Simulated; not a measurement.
CH6BClOSi, SMILES `CB(Cl)O[SiH3]`, charge 0, multiplicity 1.

Task: Give a relaxed structure at PBE0-D4/def2-TZVP. (Estimate.)

Result: Computed: 
Cartesian coordinates in Å:
```
C -0.0499 -1.1401 1.7356
B 0.3497 -0.2687 0.5086
Cl 2.0669 0.1897 0.2904
O -0.5392 0.1610 -0.4025
Si -0.3758 1.0878 -1.7756
H 0.2285 -0.6368 2.6664
H -1.1189 -1.3555 1.7563
H 0.5026 -2.0844 1.7291
H -1.7386 1.2061 -2.3420
H 0.1514 2.4278 -1.4250
H 0.5233 0.4131 -2.7412
```
Point group Cs.
This is one stationary point; other conformers may exist.

Wall times of runs on this molecule (11 atoms): PBE0-D4/def2-TZVP relaxation, 55 s; PBE0-D4/def2-TZVP vibrational analysis, 2.5 min. They ran on 4 threads (processor not recorded). The program was a development build.
